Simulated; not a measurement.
Species: Ti. Configuration: [Ar] 3d2.25 4s1.75 (fractional occupations, a model configuration). Calculated with a radial shooting solver on a logarithmic mesh with Libxc functionals: scalar-relativistic Kohn-Sham, TASK exchange with Perdew-Wang LDA correlation, spin-polarised, spherical densities, finite nucleus; open shells are filled with parallel spins first; meta-GGA in the generalised Kohn-Sham scheme; Fermi nuclear charge, rms radius 3.5921 fm.

Unscreened Slater integrals over Kohn-Sham orbitals (eV). They are taken over the spin-up orbitals.

| integral | value |
|---|---|
| F0(3d,3d) | 16.022 |
| F2(3d,3d) | 7.1278 |
| F4(3d,3d) | 4.3850 |
| F0(3d,4s) | 8.8157 |
| G2(3d,4s) | 1.5080 |
| F0(3d,3p) | 18.662 |
| F2(3d,3p) | 8.5179 |
| G1(3d,3p) | 10.616 |
| G3(3d,3p) | 6.3296 |
| F0(3d,3s) | 19.197 |
| G2(3d,3s) | 7.9306 |
| F0(4s,4s) | 7.1502 |
| F0(4s,3p) | 9.2264 |
| G1(4s,3p) | 0.56069 |
| F0(4s,3s) | 9.2822 |
| G0(4s,3s) | 0.39433 |
| F0(3p,3p) | 22.468 |
| F2(3p,3p) | 11.251 |
| F0(3p,3s) | 23.256 |
| G1(3p,3s) | 15.435 |
| F0(3s,3s) | 24.133 |

Derived for the open shells (J is the average intra-shell exchange parameter used in DFT+U). 3d: Racah B = F2/49 - 5 F4/441 = 0.09575 eV, C = 35 F4/441 = 0.3480 eV, C/B = 3.63, F4/F2 = 0.615, J = (F2 + F4)/14 = 0.8223 eV.

The run behind this took 0.37 s of wall time on one thread of Intel Xeon Platinum 8559C. The host was shared with other jobs.
